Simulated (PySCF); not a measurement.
Computed vibrations of [LrH4]−

[LrH4]− (singlet). PySCF 2.14.0, RKS PBE0, Lr Stuttgart RSC 1997 with ECP60, H def2-SVP; non-relativistic Hamiltonian with scalar-relativistic core potentials where named; density fitting; no spin-orbit coupling. Central differences of gradients.

```xyz
5

Lr    0.0000    0.0000    0.0000
H     1.1719    1.1719    1.1719
H    -1.1719   -1.1719    1.1719
H     1.1719   -1.1719   -1.1719
H    -1.1719    1.1719   -1.1719
```

Run from Python with OMP_NUM_THREADS=2. Where DIIS fails, smearing, a level shift and second-order steps follow.
It took 18 s on 2 threads of Arm Neoverse V1, with other jobs on the host.

What are the harmonic wavenumbers and infrared intensities?

Modes are labelled in Td; negative numbers are unstable modes, those under 60 cm⁻¹ near the noise; a finer grid moves soft modes by up to 10 cm⁻¹.
```json
{"cm⁻¹": "486", "km/mol": "372.7", "symmetry": "t2"}
{"cm⁻¹": "486", "km/mol": "372.7", "symmetry": "t2"}
{"cm⁻¹": "486", "km/mol": "372.7", "symmetry": "t2"}
{"cm⁻¹": "546", "km/mol": "0.0", "symmetry": "e"}
{"cm⁻¹": "546", "km/mol": "0.0", "symmetry": "e"}
{"cm⁻¹": "1285", "km/mol": "968.8", "symmetry": "t2"}
{"cm⁻¹": "1285", "km/mol": "968.8", "symmetry": "t2"}
{"cm⁻¹": "1285", "km/mol": "968.8", "symmetry": "t2"}
{"cm⁻¹": "1392", "km/mol": "0.0", "symmetry": "a1"}
```

Is this a minimum?

Yes. Ideal gas at 298.15 K and 1 bar: S = 250.1 J/(mol K), Cp = 61.4 J/(mol K), H − H(0 K) = 12.9 kJ/mol (rigid rotor, harmonic modes, spin degeneracy alone).
